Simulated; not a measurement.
Candidate structures and what became of them. C2H10OSi2, drawn as C[SiH2]C[SiH2]O. Multiplicity 1 throughout.

Start A:

```xyz
15

C     -1.4160    -0.0567     2.0044
Si     0.2122    -0.1224     1.0951
C     -0.0769    -0.7197    -0.6505
Si     0.4876     0.5819    -1.8661
O      2.1614     0.8955    -1.6490
H     -1.2456     0.2980     3.0416
H     -1.8663    -1.0703     2.0291
H     -2.1025     0.6410     1.4825
H      1.1206    -1.0480     1.7879
H      0.8081     1.2214     1.0630
H      0.4936    -1.6558    -0.8201
H     -1.1588    -0.9153    -0.7975
H      0.2537     0.1006    -3.2356
H     -0.2757     1.8200    -1.6494
H      2.6046     0.0298    -1.8355
```
Charge 0, spin multiplicity 1.

The numbers are results of PBE0/def2-TZVP, restricted, not measurements.

```csv
,start,first stationary point,final structure,"point group; torsions C1-Si2-C3-Si4, Si2-C3-Si4-O5, H6-C1-Si2-C3 (°)",ΔE (kcal/mol)
A,"torsions set: C1-Si2-C3-Si4 = 120 deg, Si2-C3-Si4-O5 = 60 deg, H6-C1-Si2-C3 = 180 deg",minimum,same bonds,"C1; 169, 46, 179",0.7
B,"torsions set: C1-Si2-C3-Si4 = 0 deg, Si2-C3-Si4-O5 = 0 deg, H6-C1-Si2-C3 = 0 deg",minimum,same bonds,"C1; -70, 55, 60",0.4
C,"torsions set: C1-Si2-C3-Si4 = 0 deg, Si2-C3-Si4-O5 = 180 deg, H6-C1-Si2-C3 = 60 deg",minimum,same bonds,"C1; -70, 173, 61",0.5
D,force-field geometry of the drawing,minimum,same bonds,"C1; 169, 46, 59",0.7
E,"torsions set: C1-Si2-C3-Si4 = 180 deg, Si2-C3-Si4-O5 = 0 deg, H6-C1-Si2-C3 = 180 deg",minimum,same bonds,"C1; 171, -62, -180",0.0
F,"torsions set: C1-Si2-C3-Si4 = -60 deg, Si2-C3-Si4-O5 = -60 deg, H6-C1-Si2-C3 = -120 deg",minimum,same bonds,"C1; -76, -63, 178",0.2
```

ΔE is the electronic energy of the final structure above the lowest one found. Bonds are judged by distance (1.2 times the sum of covalent radii, 1.32 for bridging hydrogen, 1.5 where pieces are held stiffly; atoms across a flat four-ring of two O, N, S or halogen bridges, and doubly bridged s-block atoms, are not joined). An optimiser finds the nearest stationary point, so a lower structure may exist.
